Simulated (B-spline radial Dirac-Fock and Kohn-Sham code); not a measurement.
**Compton profile of U**

System: atomic uranium in the configuration [Rn] 5f3 6d1 7s2.

Method: the impulse approximation on relativistic Hartree-Fock (Dirac-Fock) wave functions, averaged over the configuration. Computed with a radial atomic solver. pz is in atomic units of momentum; subshell profiles are per electron, for a selection of subshells; open shells are spread over both j values by their weights.

| pz | J total | J 4s1/2 | J 4p1/2 | J 6d3/2 | J 7s1/2 | tabulated J |
| --- | --- | --- | --- | --- | --- | --- |
| 0 | 14.30 | 0.115 | 0.0724 | 0.562 | 1.89 | 14.3 |
| 0.1 | 13.75 | 0.115 | 0.0724 | 0.562 | 1.62 | 13.7 |
| 0.2 | 12.52 | 0.115 | 0.0724 | 0.560 | 1.04 | 12.5 |
| 0.3 | 11.34 | 0.115 | 0.0724 | 0.551 | 0.519 | 11.3 |
| 0.4 | 10.53 | 0.114 | 0.0724 | 0.524 | 0.219 | 10.5 |
| 0.5 | 10.01 | 0.113 | 0.0724 | 0.477 | 0.102 | 9.99 |
| 0.6 | 9.584 | 0.112 | 0.0724 | 0.414 | 0.0742 | 9.58 |
| 0.8 | 8.725 | 0.110 | 0.0723 | 0.280 | 0.0699 | 8.73 |
| 1 | 7.834 | 0.107 | 0.0723 | 0.170 | 0.0516 | 7.84 |
| 1.2 | 7.056 | 0.104 | 0.0722 | 0.0967 | 0.0293 | 7.06 |
| 1.4 | 6.450 | 0.100 | 0.0720 | 0.0521 | 0.0146 | 6.45 |
| 1.6 | 5.995 | 0.0959 | 0.0718 | 0.0274 | 0.00752 | 6.00 |
| 1.8 | 5.641 | 0.0913 | 0.0714 | 0.0146 | 0.00510 | 5.64 |
| 2 | 5.338 | 0.0865 | 0.0710 | 0.00863 | 0.00463 | 5.34 |
| 2.5 | 4.639 | 0.0738 | 0.0692 | 0.00531 | 0.00426 | 4.63 |
| 3 | 3.966 | 0.0609 | 0.0664 | 0.00518 | 0.00274 | 3.97 |
| 4 | 2.953 | 0.0384 | 0.0578 | 0.00308 | 0.000695 | 2.95 |
| 5 | 2.415 | 0.0232 | 0.0461 | 0.00114 | 0.000482 | 2.42 |
| 7 | 1.794 | 0.0126 | 0.0228 | 0.000338 | 0.000256 | 1.79 |
| 10 | 1.088 | 0.0115 | 0.00666 | 0.000236 | 5.70e-05 | 1.10 |
| 15 | 0.5374 | 0.00364 | 0.00487 | 3.45e-05 | 2.91e-05 | 0.540 |
| 20 | 0.3078 | 0.00124 | 0.00256 | 2.35e-05 | 6.32e-06 | 0.310 |
| 30 | 0.1241 | 0.000850 | 0.000351 | 1.18e-05 | 4.10e-06 | 0.120 |
| 40 | 0.05968 | 0.000228 | 0.000286 | 3.40e-06 | 1.14e-06 | 0.0600 |
| 60 | 0.01962 | 3.72e-05 | 0.000141 | < 1e-6 | < 1e-6 | 0.0200 |
| 100 | 0.004638 | 2.33e-05 | 1.91e-05 | < 1e-6 | < 1e-6 | 0.00460 |

J(0) = 14.30. The 7s1/2 subshell gives the largest part, 26 %.

Mean momentum ⟨p⟩ by subshell (a.u.): 1s1/2 111, 2s1/2 39.6, 2p1/2 51.3, 2p3/2 41.3, 3s1/2 19.6, 3p1/2 23.3, 3p3/2 20.3, 3d3/2 24.4, 3d5/2 23.5, 4s1/2 10.5, 4p1/2 11.8, 4p3/2 10.6, 4d3/2 11.9, 4d5/2 11.5, 4f5/2 12.5, 4f7/2 12.3, 5s1/2 5.19, 5p1/2 5.58, 5p3/2 5.01, 5d3/2 5.06, 5d5/2 4.88, 5f5/2 3.58, 5f7/2 3.49, 6s1/2 2.19, 6p1/2 2.22, 6p3/2 1.89, 6d3/2 1.27, 6d5/2 1.20, 7s1/2 0.582.

Tabulated profile: Biggs, Mendelsohn and Mann, At. Data Nucl. Data Tables 16, 201 (1975), a Hartree-Fock calculation.
